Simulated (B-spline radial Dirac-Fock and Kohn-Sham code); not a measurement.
How the binding energies of Fm²⁷⁺ add up

System: Fm²⁷⁺ in the configuration [Xe] 4f14 5d5; nuclear rms radius 5.8852 fm (A = 257).

Level of theory: Dirac-Fock ΔSCF + Breit + QED; a radial finite-basis atomic code. The model has no electron correlation. Energies are counted from the vacuum level.

All terms are in eV, carry their sign (relaxation lowers the binding energy) and add up to the binding energy; ⟨r⟩ is the mean radius of the orbital in the initial state.

```csv
subshell,−ε (Koopmans),relaxation,Breit,QED,binding energy,⟨r⟩ (bohr)
K,143768.3,-99.61,-645.66,-346.18,142676.9,0.012
L1,28541.1,-54.23,-84.18,-60.63,28342.0,0.049
L2,27606.4,-60.74,-139.37,-7.47,27398.8,0.040
L3,21754.3,-52.76,-69.09,-8.51,21624.0,0.051
M1,8023.4,-26.15,-17.53,-14.21,7965.5,0.129
M2,7595.9,-27.93,-29.19,-2.19,7536.5,0.121
M3,6204.0,-23.76,-13.64,-2.38,6164.2,0.141
M4,5544.8,-27.65,-12.61,0.91,5505.5,0.121
M5,5279.2,-26.32,-8.47,0.28,5244.7,0.127
N1,2705.0,-8.05,-4.49,-3.92,2688.5,0.278
N2,2505.5,-8.31,-7.47,-0.52,2489.2,0.275
N3,2119.7,-6.48,-3.11,-0.60,2109.5,0.312
N4,1806.0,-6.99,-2.54,0.28,1796.7,0.305
N5,1736.7,-6.48,-1.49,0.11,1728.8,0.316
N6,1325.5,-7.52,-0.50,0.28,1317.7,0.297
N7,1306.3,-7.24,-0.02,0.21,1299.3,0.302
O1,1139.0,-1.24,-1.35,-1.16,1135.2,0.549
O2,1048.7,-1.25,-2.12,-0.14,1045.2,0.559
O3,935.6,-0.91,-0.87,-0.17,933.6,0.619
"O4,5",791.9,-0.78,-0.47,0.06,790.7,0.664
```

For the deepest level, K (1s), the Breit terms make up -0.453 % of the binding energy, QED -0.243 % and orbital relaxation -0.070 %.

Spin-orbit splittings: 2p 5774.8 eV, 3p 1372.3 eV, 3d 260.8 eV, 4p 379.7 eV, 4d 67.89 eV, 4f 18.48 eV, 5p 111.6 eV.

Going to the tabulated ground configuration of the next ion removes an electron from O4,5 (5d), computed at 790.7 eV. NIST lists 782 ± 4 eV as the ionisation energy of this species (theoretical), -8.72 eV from the computed value. Where a p, d or f shell is open in either ion the computed value averages over both j values and all terms, while the table refers to the lowest levels; that difference holds spin-orbit splitting (largest in heavy or highly charged ions), term energies where several electrons share open shells, and correlation, and it can reach 10 % or more.
